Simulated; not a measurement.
The numbers below are computed, except where a source is named.
The radon ion Rn2+, 84 electrons, occupied as [Hg] 6p4.

Code: a radial shooting solver on a logarithmic mesh with Libxc functionals. Model: scalar-relativistic Kohn-Sham, LDA (Slater exchange, Perdew-Wang correlation), spin-unpolarised, spherical densities, point nucleus; hard spherical wall at 3 bohr.

Energy parts (Ry):
total: -47082.9870
kinetic: 54045.0133
electron-nucleus: -118166.1278
Hartree: 17853.1571
exchange-correlation: -815.0295

Orbitals (lengths in bohr, moments of r in powers of bohr; <r^-3> diverges for s and p1/2; r(max) is where P^2 peaks):
| orbital | occ. | eigenvalue (Ry) | <r^-3> | r(max) |
|---|---|---|---|---|
| 1s | 2 | -7245.775 | - | 0.009123 |
| 2s | 2 | -1319.933 | - | 0.05342 |
| 2p | 6 | -1119.279 | 35840 | 0.04491 |
| 3s | 2 | -324.0867 | - | 0.1508 |
| 3p | 6 | -267.3827 | 8466 | 0.1520 |
| 3d | 10 | -213.0931 | 994.7 | 0.1239 |
| 4s | 2 | -77.61727 | - | 0.3375 |
| 4p | 6 | -59.05822 | 2142 | 0.3579 |
| 4d | 10 | -38.70204 | 225.4 | 0.3623 |
| 4f | 14 | -16.49853 | 47.95 | 0.3204 |
| 5s | 2 | -15.43597 | - | 0.7194 |
| 5p | 6 | -10.01918 | 446.2 | 0.8013 |
| 5d | 10 | -4.07416 | 34.05 | 0.9395 |
| 5f | 0 | 0.79617 | 2.887 | 1.518 |
| 6s | 2 | -2.19322 | - | 1.611 |
| 6p | 4 | -0.71436 | 105.0 | 1.829 |
| 6d | 0 | 1.43700 | 15.08 | 2.074 |
| 7s | 0 | 3.64813 | - | 2.350 |

The highest occupied level is 6p at -9.719 eV. The density falls to 0.001 e/bohr^3 at r = 2.88 bohr. Summed over all electrons, <r^2> = 45.81 bohr^2, which gives a Langevin (diamagnetic) susceptibility term of -36.3 x 10^-6 cm^3/mol.

Timing: the calculation behind this took 0.12 s of wall time on one thread (processor not recorded).
